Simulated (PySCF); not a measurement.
BaF (SMILES [F][Ba+]), charge +1, singlet, at a GFN2-xTB geometry (such geometries of metal compounds can be far from the true shape) (core potentials on Ba).

The PySCF input:
```python
from pyscf import gto, scf, dft, solvent

mol = gto.Mole()
mol.atom = '''
    Ba   -0.00000000   -0.00000000   -0.32543584
    F     0.00000000    0.00000000    2.02493414
'''
mol.basis = 'def2-tzvp'
mol.ecp = {'Ba': 'def2-tzvp'}
mol.charge = 1
mol.verbose = 3
mol.build()

mf = dft.RKS(mol)
mf.xc = 'pbe'
mf = mf.PCM()
mf.with_solvent.method = 'IEF-PCM'
mf.with_solvent.eps = 4.7113
mf.with_solvent.vdw_scale = 1.4
mf.kernel()
```

Problem. Estimate the nuclear repulsion energy that PBE/def2-TZVP, IEF-PCM(chloroform) in PySCF returns for this input.

Solution. 20.2632 Eh

Problem. What is the computed Mulliken (on the basis functions themselves) charges in atom order (PBE/def2-TZVP, IEF-PCM(chloroform))?

Solution. Ba1 1.63, F2 -0.63

Problem. Predict the total energy from PBE/def2-TZVP, IEF-PCM(chloroform).

Solution. -125.241798 Ha

Problem. Predict the HOMO-LUMO gap from PBE/def2-TZVP, IEF-PCM(chloroform).

Solution. 5.06 eV

Problem. Estimate the number of basis functions that PBE/def2-TZVP, IEF-PCM(chloroform) returns for this input.

Solution. 71
